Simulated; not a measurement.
`O[SiH2]C[SiH](O)F` + `BSC` → `CS[SiH2]O` + `BC[SiH](O)F`  (redistribution)

Isolated molecules relaxed with PBE0-D4/def2-TZVP; ΔE leaves out vibrations. CCSD(T)/CBS adds triple-zeta CCSD(T) − MP2 to the extrapolated MP2 energy (def2 sets, frozen cores). DFT in def2-TZVPP. B3LYP here is the variant with VWN-RPA as its local correlation; programs differ in this. Each species was taken in one conformer, which may not be the lowest.

```json
{"level": "B3LYP-D4", "ΔE (kJ/mol)": "46.8"}
{"level": "PBE", "ΔE (kJ/mol)": "47.0"}
```

Problem. What does CCSD(T)/CBS give? (Estimate.)

Solution. Computed: +45.9 kJ/mol. The listed levels differ from it by 0.9, 1.1 kJ/mol.

Largest T1 diagnostic among the species: 0.014.

In def2-TZVPP, CCSD(T) changes the Hartree–Fock value by +17.2 kJ/mol (the triples alone add +3.0 kJ/mol) and MP2 changes it by +15.4 kJ/mol.

CCSD(T)/CBS has its own doubt, a few kJ/mol and more with outer-core shells, so smaller differences from it don't rank the levels.

Wall-clock times of runs on species here: PBE0-D4/def2-TZVP vibrational analysis (3 runs), 47 s to 3 min each. They ran on 2 to 4 threads of Arm Neoverse V1 (where recorded). Some shared hosts; development build.
